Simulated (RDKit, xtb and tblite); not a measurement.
Internal rotation in SMILES c1ccc(Sc2cccnc2)cc1 (C₁₁H₉NS). Scanned: dihedral C3–C4–S5–C6 and dihedral C4–S5–C6–C7; all other coordinates were relaxed at GFN2-xTB. Points at φ and −φ are mirror images. Heavy atoms are numbered in the order of the SMILES c1ccc(Sc2cccnc2)cc1, hydrogens after them in the order of the atoms that carry them; the mirror image has the same energies with the sign of each dihedral reversed.

- GFN2-xTB (xtb and tblite)
- MMFF94 // GFN2-xTB (RDKit)
- UFF // GFN2-xTB (RDKit)

Energies in kJ/mol at chosen points (x: dihedral C3–C4–S5–C6 (°); y: dihedral C4–S5–C6–C7 (°)), relative to x = -90, y = 90:

```json
[
 {"method": "GFN2-xTB", "(-30, -30)": "-12.6", "(-150, 90)": "-7.7", "(-90, 150)": "-11.1", "(-60, -150)": "-3.3", "(150, -150)": "7.8", "(180, 60)": "-9.7", "(-90, 0)": "-13.0"},
 {"method": "MMFF94", "(-30, -30)": "14.1", "(-150, 90)": "3.9", "(-90, 150)": "2.2", "(-60, -150)": "18.7", "(150, -150)": "42.7", "(180, 60)": "11.9", "(-90, 0)": "4.0"},
 {"method": "UFF", "(-30, -30)": "95.8", "(-150, 90)": "45.7", "(-90, 150)": "45.0", "(-60, -150)": "89.3", "(150, -150)": "171.8", "(180, 60)": "83.0", "(-90, 0)": "59.8"}
]
```
